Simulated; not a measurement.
Harmonic frequencies (cm⁻¹) at PBE0-D4/def2-TZVP from the program: 88, 198, 248, 345, 361, 419, 528, 573, 677, 801, 904, 933, 940, 950, 974, 1021, 1144, 1230, 1252, 1408, 2214, 2230, 2246, 2578, 2672, 3025, 3849.

Each molecule was computed in one conformer, which needn't be the lowest.

(1) Which molecule is it?
A. `COB[SiH3]`
B. `C[SiH2]BO`
C. `CB[SiH2]O`
D. `BC(O)[SiH3]`

Results:

(1) D.

Wall times of runs on species here: PBE0-D4/def2-TZVP vibrational analysis (4 runs), 2 to 3.1 min each. They ran on 2 threads of various Arm Neoverse and Intel Xeon processors. Shared hosts; development build.
